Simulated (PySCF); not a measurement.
A PySCF script (with the pyscf-properties extension) for the NMR shieldings of SMILES Clc1ccc[se]1, C₄H₃ClSe, on a GFN2-xTB geometry:

```python
import basis_set_exchange as bse
import numpy as np
from pyscf import gto, dft
from pyscf.prop import nmr

atoms = """
Cl    2.961803    0.412346    0.299260
C     1.263298    0.335253    0.129281
C     0.522146   -0.798123    0.029796
C    -0.868545   -0.560947   -0.101368
C    -1.232007    0.744885   -0.107402
Se    0.222339    1.889989    0.062194
H     0.953277   -1.783531    0.049804
H    -1.578146   -1.365887   -0.189926
H    -2.230604    1.132008   -0.196819
"""
names = dict.fromkeys(["Cl", "C", "Se", "H"], "pcSseg-1")
basis = {el: gto.basis.parse(bse.get_basis(n, elements=[el], fmt="nwchem")) for el, n in names.items()}
mol = gto.M(atom=atoms, basis=basis, charge=0, verbose=0)
mf = dft.RKS(mol, xc="PBE0")
mf.grids.level = 2
mf.grids.alignment = dft.numint.BLKSIZE   # the property module wants whole blocks of grid points
mf.conv_tol = 1e-9
mf.kernel()

calc = nmr.RKS(mf)   # GIAO
C = mf.mo_coeff
Co = C[:, mf.mo_occ > 0]
resp = mf.gen_response(singlet=True, hermi=2)
def vind(x):   # induced exchange potential for any number of trial vectors
    d = np.einsum("pi,xij,qj->xpq", C, 2 * x.reshape(-1, C.shape[1], Co.shape[1]), Co, optimize=True)
    return np.einsum("xpq,pi,qj->xij", resp(d - d.transpose(0, 2, 1)), C, Co, optimize=True).ravel()
mo1, _ = nmr.rhf.solve_mo1(calc, with_cphf=vind)
sigma = calc.kernel(mo1)
for i, s in enumerate(sigma):   # ppm
    w = np.linalg.eigvalsh((s + s.T) / 2)
    print("%2d %-2s iso %8.1f  s11 %8.1f  s22 %8.1f  s33 %8.1f" % (i, mol.atom_pure_symbol(i), w.mean(), *w))
```

Q: Give the expected output.

A: 
```
 0 Cl iso    735.5  s11    493.6  s22    741.4  s33    971.4
 1 C  iso     29.8  s11    -58.1  s22     57.7  s33     89.9
 2 C  iso     53.6  s11    -26.3  s22     51.2  s33    135.8
 3 C  iso     53.8  s11    -28.5  s22     42.0  s33    148.0
 4 C  iso     46.0  s11    -44.4  s22     47.5  s33    135.0
 5 Se iso   1117.6  s11    687.1  s22   1302.6  s33   1363.2
 6 H  iso     24.6  s11     21.3  s22     23.5  s33     29.2
 7 H  iso     24.6  s11     21.5  s22     24.1  s33     28.3
 8 H  iso     24.3  s11     21.4  s22     23.3  s33     28.3
```

These numbers come from an equivalent density-fitted implementation of the same equations, which agrees with the script to about 0.01 ppm for H and up to a few tenths of a ppm for heavy atoms, so last digits may differ.

Relativistic effects, spin–orbit coupling among them, are left out; they matter for Se and for the light atoms bonded to it.

Size and cost of the density-fitted run: 148 basis functions, 18 s wall time on 1 thread of an Arm Neoverse V2, shared host; peak memory 0.67 GiB.
